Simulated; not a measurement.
Isolated molecules relaxed with PBE0-D4/def2-TZVP; ΔE leaves out vibrations. CCSD(T)/CBS adds triple-zeta CCSD(T) − MP2 to the extrapolated MP2 energy (def2 sets, frozen cores). This one scheme is used for every species. DFT in def2-TZVPP. HSE06 is defined as in plane-wave codes. Each species was taken in one conformer, which may not be the lowest.

Reaction (substitution at a C–N bond): `CNCF` + `[OH][AlH][OH]` → `[OH][AlH][O]CF` + CH₃NH₂

`CNCF`:

Z-matrix (Å, degrees):
```
C
N 1 1.449
H 1 1.096 2 113.8
H 1 1.093 2 109.0 3 120.6
H 1 1.091 2 109.5 3 -121.9
C 2 1.397 1 116.4 3 -64.1
H 2 1.010 1 112.3 3 66.8
F 6 1.411 2 113.7 1 63.1
H 6 1.092 2 110.4 1 -177.9
H 6 1.093 2 110.2 1 -55.3
```

`[OH][AlH][OH]`:

Z-matrix (Å, degrees):
```
Al
O 1 1.692
O 1 1.692 2 124.1
H 1 1.565 2 117.9 3 -180.0
H 2 0.954 1 126.5 3 0.0
H 3 0.954 1 126.6 2 0.0
```

`[OH][AlH][O]CF`:

Cartesian coordinates in Å:
```
O -2.186 0.228 -0.302
Al -1.109 -0.829 0.452
O 0.577 -0.604 0.429
C 1.422 0.312 -0.098
F 0.719 1.299 -0.786
H -1.869 0.998 -0.774
H -1.637 -2.085 1.220
H 2.098 -0.147 -0.827
H 1.985 0.828 0.687
```

CH₃NH₂:

Z-matrix (Å, degrees):
```
C
N 1 1.453
H 1 1.092 2 109.4
H 1 1.100 2 115.4 3 -121.6
H 1 1.092 2 109.4 3 116.8
H 2 1.012 1 110.6 3 62.6
H 2 1.012 1 110.6 3 -179.3
```

| level | ΔE (kJ/mol) |
| --- | --- |
| revPBE-D4 | 25.3 |
| PBE0-D4 | 23.2 |
| BHLYP-D4 | 18.5 |
| PBE-QIDH | 24.2 |
| HSE06 | 23.3 |
| RPA@PBE/def2-TZVPP | 19.8 |
| MP2/def2-SVP | 18.5 |
| CCSD/def2-SVP | 13.5 |

(1) What does CCSD(T)/CBS give? (Estimate.)

(2) What do rigid-rotor, harmonic-oscillator terms from PBE0-D4/def2-TZVP frequencies (298.15 K, 1 bar) make of the CCSD(T)/CBS value? (Estimate.)

Largest T1 diagnostic among the species: 0.013.

Results:

(1) The calculation gave: +25.6 kJ/mol. The listed levels differ from it by -0.3, -2.4, -7.1, -1.4, -2.3, -5.8, -7.1, -12.1 kJ/mol.

(2) The calculation gave: ΔZPE = +1.0 kJ/mol, ΔH = +27.8 kJ/mol, ΔS = 15 J/(mol·K), ΔG = +23.3 kJ/mol. Modes under 50 cm⁻¹ make the entropy rough.

In def2-TZVPP, CCSD(T) changes the Hartree–Fock value by +10.4 kJ/mol (the triples alone add +1.1 kJ/mol) and MP2 changes it by +15.3 kJ/mol. At CCSD(T), def2-SVP lies −11.7 kJ/mol from the extrapolated value and def2-TZVPP −2.7 kJ/mol.

CCSD(T)/CBS has its own doubt, a few kJ/mol and more with outer-core shells, so smaller differences from it don't rank the levels.

Wall times of runs on species here (6 to 10 atoms): revPBE-D4/def2-TZVPP single point (4 runs), 0.35 to 2.4 s each; PBE-D4/def2-TZVPP single point (4 runs), 0.45 to 2.9 s each; PBE0-D4/def2-TZVPP single point (4 runs), 0.45 to 3.3 s each; CCSD(T)/def2-SVP single point (4 runs), 0.3 to 5 s each; CCSD(T)/def2-TZVPP single point (4 runs), 2.7 s to 2.2 min each; PBE0-D4/def2-TZVP vibrational analysis (4 runs), 11 s to 2.4 min each. They ran on 2 to 4 threads of various AMD EPYC, Arm Neoverse and Intel Xeon processors (where recorded). Some hosts were shared, so the times are rough. The program was a development build.
